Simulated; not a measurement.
By single points with CAM-B3LYP-D3(BJ)/def2-SVP it is the lowest of the spin states computed. This state lies 0.44 eV below the broken-symmetry singlet at the restricted geometry.

## NV- centre in C33NH36, multiplicity 3 (charge -1, multiplicity 3)

Computed with CAM-B3LYP-D3(BJ)/def2-SVP // PBE-D3(BJ)/def2-SVP.

- highest occupied spin orbital = -0.40 eV
- total energy = -1332.3277 Ha
- cost = very roughly 13 core-minutes

Bond lengths (Å): N1–C5 1.454, N1–C7 1.454, N1–C10 1.454, C2–C6 1.499, C2–C8 1.499, C2–C11 1.496, C3–C9 1.499, C3–C13 1.499, C3–C14 1.496, C4–C12 1.499, C4–C15 1.499, C4–C16 1.496, C5–C17 1.544, C5–C19 1.544, C5–H35 1.137, C6–C17 1.547, C6–C20 1.540, C6–H36 1.138, C7–C18 1.544, C7–C21 1.544, C7–H37 1.137, C8–C18 1.547, C8–C22 1.540, C8–H38 1.138, C9–C19 1.547, C9–C20 1.540, C9–H39 1.138, C10–C23 1.544, C10–C24 1.544, C10–H40 1.137, C11–C25 1.545, C11–C26 1.545, C11–H41 1.137, C12–C21 1.547, C12–C22 1.540, C12–H42 1.138, C13–C23 1.547, C13–C27 1.540, C13–H43 1.138, C14–C25 1.545, C14–C28 1.545, C14–H44 1.137, C15–C24 1.547, C15–C27 1.540, C15–H45 1.138, C16–C26 1.545, C16–C28 1.545, C16–H46 1.137, C17–C29 1.524, C17–H47 1.114, C18–C29 1.524, C18–H48 1.114, C19–C30 1.524, C19–H49 1.114, C20–C31 1.531, C20–H50 1.116, C21–C32 1.524, C21–H51 1.114, C22–C33 1.531, C22–H52 1.116, C23–C30 1.524, C23–H53 1.114, C24–C32 1.524, C24–H54 1.114, C25–C31 1.532, C25–H55 1.115, C26–C33 1.532, C26–H56 1.115, C27–C34 1.531, C27–H57 1.116, C28–C34 1.532, C28–H58 1.115, C29–H59 1.113, C29–H60 1.114, C30–H61 1.113, C30–H62 1.114, C31–H63 1.114, C31–H64 1.114, C32–H65 1.113, C32–H66 1.114, C33–H67 1.114, C33–H68 1.114, C34–H69 1.114, C34–H70 1.114. Angles (°): C5–N1–C7 116.4, C5–N1–C10 116.4, C7–N1–C10 116.4, C6–C2–C8 115.9, C6–C2–C11 117.5, C8–C2–C11 117.6, C9–C3–C13 115.9, C9–C3–C14 117.5, C13–C3–C14 117.6, C12–C4–C15 115.9, C12–C4–C16 117.5, C15–C4–C16 117.5, N1–C5–C17 112.5, N1–C5–C19 112.5, N1–C5–H35 110.0, C17–C5–C19 108.6, C17–C5–H35 106.4, C19–C5–H35 106.4, C2–C6–C17 112.6, C2–C6–C20 112.5, C2–C6–H36 109.5, C17–C6–C20 110.7, C17–C6–H36 105.2, C20–C6–H36 105.9, N1–C7–C18 112.5, N1–C7–C21 112.5, N1–C7–H37 110.1, C18–C7–C21 108.6, C18–C7–H37 106.4, C21–C7–H37 106.4, C2–C8–C18 112.6, C2–C8–C22 112.5, C2–C8–H38 109.5, C18–C8–C22 110.7, C18–C8–H38 105.2, C22–C8–H38 105.9, C3–C9–C19 112.6, C3–C9–C20 112.5, C3–C9–H39 109.5, C19–C9–C20 110.7, C19–C9–H39 105.2, C20–C9–H39 105.9, N1–C10–C23 112.5, N1–C10–C24 112.5, N1–C10–H40 110.1, C23–C10–C24 108.6, C23–C10–H40 106.4, C24–C10–H40 106.4, C2–C11–C25 112.0, C2–C11–C26 112.0, C2–C11–H41 110.0, C25–C11–C26 110.7, C25–C11–H41 105.8, C26–C11–H41 105.9, C4–C12–C21 112.6, C4–C12–C22 112.5, C4–C12–H42 109.5, C21–C12–C22 110.7, C21–C12–H42 105.2, C22–C12–H42 105.9, C3–C13–C23 112.6, C3–C13–C27 112.5, C3–C13–H43 109.5, C23–C13–C27 110.7, C23–C13–H43 105.2, C27–C13–H43 105.9, C3–C14–C25 112.0, C3–C14–C28 112.0, C3–C14–H44 110.0, C25–C14–C28 110.7, C25–C14–H44 105.8, C28–C14–H44 105.9, C4–C15–C24 112.6, C4–C15–C27 112.5, C4–C15–H45 109.5, C24–C15–C27 110.7, C24–C15–H45 105.2, C27–C15–H45 105.9, C4–C16–C26 112.0, C4–C16–C28 112.0, C4–C16–H46 110.0, C26–C16–C28 110.7, C26–C16–H46 105.8, C28–C16–H46 105.8, C5–C17–C6 112.4, C5–C17–C29 110.1, C5–C17–H47 106.1, C6–C17–C29 110.3, C6–C17–H47 107.9, C29–C17–H47 109.9, C7–C18–C8 112.4, C7–C18–C29 110.1, C7–C18–H48 106.1, C8–C18–C29 110.3, C8–C18–H48 107.9, C29–C18–H48 109.9, C5–C19–C9 112.4, C5–C19–C30 110.1, C5–C19–H49 106.1, C9–C19–C30 110.3, C9–C19–H49 107.9, C30–C19–H49 109.9, C6–C20–C9 110.3, C6–C20–C31 110.2, C6–C20–H50 108.3, C9–C20–C31 110.2, C9–C20–H50 108.3, C31–C20–H50 109.5, C7–C21–C12 112.4, C7–C21–C32 110.1, C7–C21–H51 106.1, C12–C21–C32 110.3, C12–C21–H51 107.9, C32–C21–H51 109.9, C8–C22–C12 110.3, C8–C22–C33 110.2, C8–C22–H52 108.3, C12–C22–C33 110.2, C12–C22–H52 108.3, C33–C22–H52 109.5, C10–C23–C13 112.4, C10–C23–C30 110.1, C10–C23–H53 106.1, C13–C23–C30 110.3, C13–C23–H53 107.9, C30–C23–H53 109.9, C10–C24–C15 112.4, C10–C24–C32 110.1, C10–C24–H54 106.1, C15–C24–C32 110.3, C15–C24–H54 107.9, C32–C24–H54 109.9, C11–C25–C14 111.4, C11–C25–C31 110.0, C11–C25–H55 107.9, C14–C25–C31 110.0, C14–C25–H55 107.9, C31–C25–H55 109.5, C11–C26–C16 111.4, C11–C26–C33 110.0, C11–C26–H56 107.9, C16–C26–C33 110.0, C16–C26–H56 107.9, C33–C26–H56 109.5, C13–C27–C15 110.3, C13–C27–C34 110.2, C13–C27–H57 108.3, C15–C27–C34 110.2, C15–C27–H57 108.3, C34–C27–H57 109.5, C14–C28–C16 111.4, C14–C28–C34 110.0, C14–C28–H58 107.9, C16–C28–C34 110.0, C16–C28–H58 107.9, C34–C28–H58 109.5, C17–C29–C18 107.0, C17–C29–H59 110.6, C17–C29–H60 110.5, C18–C29–H59 110.6, C18–C29–H60 110.5, H59–C29–H60 107.7, C19–C30–C23 107.0, C19–C30–H61 110.6, C19–C30–H62 110.5, C23–C30–H61 110.6, C23–C30–H62 110.5, H61–C30–H62 107.7, C20–C31–C25 109.4, C20–C31–H63 110.0, C20–C31–H64 110.0, C25–C31–H63 110.1, C25–C31–H64 110.1, H63–C31–H64 107.3, C21–C32–C24 107.0, C21–C32–H65 110.6, C21–C32–H66 110.5, C24–C32–H65 110.6, C24–C32–H66 110.5, H65–C32–H66 107.7, C22–C33–C26 109.4, C22–C33–H67 109.9, C22–C33–H68 110.0, C26–C33–H67 110.1, C26–C33–H68 110.1, H67–C33–H68 107.3, C27–C34–C28 109.4, C27–C34–H69 109.9, C27–C34–H70 110.0, C28–C34–H69 110.1, C28–C34–H70 110.1, H69–C34–H70 107.3.
Charge -1, spin multiplicity 3.
